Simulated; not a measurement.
Species: Md47+. Configuration: [Kr] 4d10 4f8.

Method: non-relativistic Kohn-Sham, PBE, spin-polarised, spherical densities, point nucleus; open shells are filled with parallel spins first (spin-orbit coupling, left out, can overturn this in heavy ions); relativity is left out, which matters for an element this heavy; computed with a radial shooting solver on a logarithmic mesh with Libxc functionals.

Energy parts (eV):
part                       energy
total                  -834870.32
kinetic                 834777.89
electron-nucleus      -1865731.13
Hartree                 207649.23
exchange-correlation    -11566.31

Orbitals (lengths in bohr, moments of r in powers of bohr; r(max) is where P^2 peaks):
orbital	occ.	eigenvalue (eV)	r(max)	<1/r>	<r^2>
1s up	1	-123953.1	0.009938	100.4	0.0002990
1s down	1	-123953.1	0.009938	100.4	0.0002990
2s up	1	-23547.48	0.05362	23.92	0.004556
2s down	1	-23546.48	0.05362	23.92	0.004555
2p up	3	-22916.08	0.04145	23.97	0.003336
2p down	3	-22915.51	0.04145	23.97	0.003336
3s up	1	-7549.096	0.1437	9.555	0.02676
3s down	1	-7534.709	0.1436	9.565	0.02672
3p up	3	-7237.743	0.1344	9.522	0.02428
3p down	3	-7224.776	0.1343	9.533	0.02424
3d up	5	-6658.233	0.1043	9.472	0.01818
3d down	5	-6649.086	0.1042	9.483	0.01814
4s up	1	-3262.956	0.3027	4.617	0.1077
4s down	1	-3251.233	0.3029	4.606	0.1081
4p up	3	-3114.823	0.2977	4.560	0.1058
4p down	3	-3102.863	0.2980	4.548	0.1062
4d up	5	-2841.900	0.2821	4.452	0.09961
4d down	5	-2828.990	0.2824	4.438	0.1000
4f up	7	-2476.315	0.2299	4.283	0.08258
4f down	1	-2460.239	0.2304	4.274	0.08311

The highest occupied level is 4f down at -2460.2 eV. For comparison, the ionisation energy in NIST's Atomic Spectra Database is 2390 eV (theoretical). In exact Kohn-Sham theory the highest level is minus the ionisation energy, but local and semilocal functionals leave it too shallow, through self-interaction and a potential that decays too fast; potentials with the right tail come closer. Virial ratio -V/T = 2.00011. The spin density at the nucleus is -10.74 e/bohr^3 (1s 0.03, 2s -5.08, 3s -21.03, 4s 15.35). Summed over all electrons, <r^2> = 2.922 bohr^2, which gives a Langevin (diamagnetic) susceptibility term of -2.31 x 10^-6 cm^3/mol. The electron density at the nucleus is 7.453e+05 e/bohr^3. Spin moment in Bohr magnetons: 6. The density falls to 0.001 e/bohr^3 at r = 0.89 bohr.

The run behind this took 0.17 s of wall time on one thread (processor not recorded).
